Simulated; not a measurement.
Someone meant to run the program with B3LYP/def2-TZVP on SZn (SMILES [S]=[Zn]), singlet, at a GFN2-xTB geometry (such geometries of metal compounds can be far from the true shape).

The program was given this input:
Input:
```yaml
crystal:
  periodic: [true, true, true]
  atoms:
    - {symbol: Zn, position_ang: [-0.00000000, -0.00000000, -0.71518296]}
    - {symbol: S, position_ang: [0.00000000, 0.00000000, 1.34096805]}
basis:
  gaussian:
    orbitals: def2-TZVP
hamiltonian:
  xc: b3lyp
```

The log (banner, timings and long lists left out):

```
Error: YAML parse error: error: line 2 column 3: crystal: missing field `lattice` (a structure is typed as `lattice` and `atoms`, a molecule's as `atoms` in Å alone, or read from a run's directory, `checkpoint`)
 --> <input>:2:3
  |
1 | crystal:
2 |   periodic: [true, true, true]
  |   ^ crystal: missing field `lattice` (a structure is typed as `lattice` and `atoms`, a molecule's as `atoms` in Å alone, or read from a run's directory, `checkpoint`)
3 |   atoms:
4 |     - {symbol: Zn, position_ang: [-0.00000000, -0.00000000, -0.7151…
  |
```

Problem. Why isn't this the intended calculation, and what should change?

Solution. periodic was left true beside a Gaussian basis. The program stops before any SCF cycle: `Error: YAML parse error: error: line 2 column 3: crystal: missing field 'lattice' (a structure is typed as 'lattice' and 'atoms', a molecule's as 'atoms' in Å alone, or read from a run's directory, 'checkpoint')`. Mend: periodic: [false, false, false].
```diff
 crystal:
-  periodic: [true, true, true]
+  periodic: [false, false, false]
   atoms:
```
The mended run converges to -2177.63009 Eh.
